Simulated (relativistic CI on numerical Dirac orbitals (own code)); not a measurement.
# Rf28+: q coefficients and field-shift factors

Calculated at this level of theory: Dirac-Coulomb-Breit CI, orbitals from a KLI potential per configuration, derivatives by finite differences, unscaled Slater integrals, QED left out (own radial code, finite nucleus).

CI space (outside the closed core [Kr] 4d10 4f14): 5s²5p⁶5d⁸, 5s²5p⁶5d⁷5f, 5s²5p⁵5d⁹, 5s²5p⁴5d¹⁰, 5s²5p⁶5d⁷6s, 5s5p⁶5d⁹, 5s²5p⁶5d⁷6p, 5s²5p⁶5d⁶6s². Levels of other configurations are missing.

With x = (α/α₀)² − 1 an excitation energy changes as ω = ω₀ + qx; K = 2q/ω₀ is the relative enhancement. Terms are leading LS components, so labels can repeat. The field-shift factor is F = δν/δ⟨r²⟩ for the transition from the lowest level.

Lowest level 5s²5p⁶5d⁸ ³F4.

| Level | ω₀ (cm⁻¹) | q (cm⁻¹) | K | F (GHz/fm²) |
| --- | --- | --- | --- | --- |
| 5s²5p⁶5d⁸ ¹D2 | 18327 | -877.8 | -0.0958 | 1.58 |
| 5s²5p⁶5d⁸ ¹S0 | 62201 | 2720 | 0.0875 | 5.72 |
| 5s²5p⁶5d⁸ ³F3 | 177828 | 185800 | 2.09 | 43.3 |
| 5s²5p⁶5d⁸ ³P2 | 198846 | 186700 | 1.88 | 45.3 |
| 5s²5p⁶5d⁸ ³P1 | 208394 | 186400 | 1.79 | 47.4 |
| 5s²5p⁶5d⁸ ¹G4 | 214194 | 184000 | 1.72 | 46.1 |
| 5s²5p⁶5d⁸ ³F2 | 372850 | 372600 | 2 | 86.7 |
| 5s²5p⁶5d⁸ ³P0 | 427939 | 372600 | 1.74 | 89.7 |
| 5s²5p⁵5d⁹ ¹D°2 | 1296415 | 195700 | 0.302 | 155 |
| 5s²5p⁵5d⁹ ³F°4 | 1299201 | 208900 | 0.322 | 156 |
| 5s²5p⁵5d⁹ ³D°3 | 1299767 | 129600 | 0.199 | 149 |
| 5s²5p⁶5d⁷5f ³G°4 | 1318790 | 13160 | 0.02 | 140 |
| 5s²5p⁶5d⁷5f ⁵G°5 | 1321773 | -2201 | -0.00333 | 140 |
| 5s²5p⁶5d⁷5f ³P°2 | 1330472 | -4252 | -0.00639 | 140 |
| 5s²5p⁶5d⁷5f ⁵G°6 | 1336202 | -373.3 | -0.000559 | 142 |
| 5s²5p⁶5d⁷5f ³D°1 | 1338500 | 47840 | 0.0715 | 144 |
| 5s²5p⁶5d⁷5f ³F°2 | 1341891 | 7299 | 0.0109 | 142 |
| 5s²5p⁶5d⁷5f ³I°7 | 1342797 | -8847 | -0.0132 | 140 |
| 5s²5p⁶5d⁷5f ³F°3 | 1346138 | 49940 | 0.0742 | 148 |
| 5s²5p⁶5d⁷5f ³G°4 | 1352636 | -5292 | -0.00782 | 141 |
| 5s²5p⁶5d⁷5f ³F°3 | 1358865 | -2893 | -0.00426 | 143 |
| 5s²5p⁶5d⁷5f ³H°6 | 1368564 | 22890 | 0.0335 | 152 |
| 5s²5p⁶5d⁷5f ³P°0 | 1370279 | -5408 | -0.00789 | 142 |

At this charge energies of transitions that change n are usually good to better than 1 %, and those within a shell (Δn = 0) to a few per cent. Terms inside the open d or f shell come out 10 to 20 % too wide with unscaled integrals.
